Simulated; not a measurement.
Consider the ligand exchange at the Sn–C bond: `[SnH3]/[CH]=[C]1\[CH2][AlH]1` + `CCO` → `CC[O][SnH3]` + `C=[C]1[CH2][AlH]1`.

Gas-phase electronic energies from the program, PBE0-D4/def2-TZVP geometries. CCSD(T)/CBS is the MP2 limit (def2-TZVPP, def2-QZVPP) plus CCSD(T) − MP2 in def2-TZVPP, frozen cores. Functionals use def2-TZVPP. B3LYP here is the variant with VWN-RPA as its local correlation; programs differ in this. def2 core potentials past Kr. For Sn outer-core shells are correlated without core-valence functions, which leaves a few kJ/mol of doubt a bond. Each species was taken in one conformer, which may not be the lowest.

`[SnH3]/[CH]=[C]1\[CH2][AlH]1`:

Cartesian coordinates in Å:
```
Sn 1.922 -0.074 0.957
C 0.659 -0.764 -0.620
C -0.540 -0.240 -0.836
C -1.343 0.767 0.005
Al -2.383 -0.270 -1.240
H 3.418 -0.902 0.895
H 2.209 1.605 0.813
H 1.209 -0.358 2.487
H 1.028 -1.560 -1.265
H -1.218 1.799 -0.346
H -1.240 0.721 1.091
H -3.720 -0.725 -1.940
```

`CCO`:

Z-matrix (Å, degrees):
```
C
C 1 1.513
H 1 1.092 2 110.6
H 1 1.093 2 110.8 3 120.4
H 1 1.095 2 111.1 3 -120.1
O 2 1.413 1 112.9 3 56.8
H 2 1.099 1 110.2 3 -178.8
H 2 1.093 1 110.3 3 -60.9
H 6 0.961 2 108.2 1 58.8
```

`CC[O][SnH3]`:

Z-matrix (Å, degrees):
```
C
C 1 1.511
H 1 1.092 2 110.3
H 1 1.093 2 110.7 3 120.2
H 1 1.092 2 110.3 3 -119.5
O 2 1.408 1 109.1 3 59.7
H 2 1.102 1 109.5 3 -61.9
H 2 1.102 1 109.5 3 -178.6
Sn 6 1.967 2 118.9 1 179.9
H 9 1.709 6 107.5 2 -60.2
H 9 1.709 6 107.5 2 59.2
H 9 1.699 6 103.9 2 179.5
```

`C=[C]1[CH2][AlH]1`:

Z-matrix (Å, degrees):
```
C
C 1 1.540
Al 1 1.925 2 64.5
H 1 1.096 2 112.3 3 -103.3
H 1 1.090 2 118.0 3 126.7
C 2 1.326 1 129.5 3 -158.8
H 3 1.575 1 155.3 2 179.2
H 6 1.091 2 122.0 1 -8.1
H 6 1.086 2 121.6 1 172.2
```

```
             level  ΔE (kcal/mol)  difference from CCSD(T)/CBS
            PBE-D4           -4.8                          0.9
         r2SCAN-D4           -6.3                         -0.6
           PBE0-D4           -4.4                          1.3
          B3LYP-D4           -6.5                         -0.8
           ωB97X-V           -6.8                         -1.1
           ωB97M-V           -5.8                         -0.1
            B2PLYP           -6.7                         -1.0
               PBE           -5.4                          0.3
            r2SCAN           -6.4                         -0.7
              PBE0           -4.9                          0.8
             B3LYP           -7.5                         -1.8
     HF/def2-TZVPP           -9.0                         -3.3
    MP2/def2-TZVPP           -4.0                          1.7
SCS-MP2/def2-TZVPP           -5.6                          0.1
   CCSD/def2-TZVPP           -5.3                          0.4
CCSD(T)/def2-TZVPP           -4.8                          0.9
     HF/def2-QZVPP           -9.4                         -3.7
    MP2/def2-QZVPP           -4.7                          1.0
SCS-MP2/def2-QZVPP           -6.2                         -0.5
      HF/CBS(def2)           -9.5                         -3.8
     MP2/CBS(def2)           -5.0                          0.7
    CCSD/CBS(def2)           -6.2                         -0.5
       CCSD(T)/CBS           -5.7                            0
```

Largest T1 diagnostic among the species: 0.014.

In def2-TZVPP, CCSD(T) changes the Hartree–Fock value by +4.2 kcal/mol (the triples alone add +0.5 kcal/mol) and MP2 changes it by +4.9 kcal/mol. The D4 term adds +1.0 kcal/mol with B3LYP and +0.5 kcal/mol with PBE0; it sums over pairs of atoms, weighted by their polarisabilities, and B3LYP, whose exchange is more repulsive, gets the larger term.

CCSD(T)/CBS has its own doubt, a few kJ/mol and more with outer-core shells, so smaller differences from it don't rank the levels.

Wall-clock times of runs on species here (9 to 12 atoms): PBE-D4/def2-TZVPP single point (4 runs), 2.1 to 3.9 s each; B3LYP-D4/def2-TZVPP single point (4 runs), 2.5 to 8.5 s each; wB97X-V/def2-TZVPP single point (4 runs), 5.5 to 13 s each; wB97M-V/def2-TZVPP single point (4 runs), 7 to 19 s each; PBE0-D4/def2-TZVP relaxation (4 runs), 14 to 78 s each; CCSD(T)/def2-TZVPP single point (4 runs), 30 s to 6.6 min each. They ran on 2 to 4 threads of Arm Neoverse V1 (where recorded). Some hosts were shared, and the program was a development build.
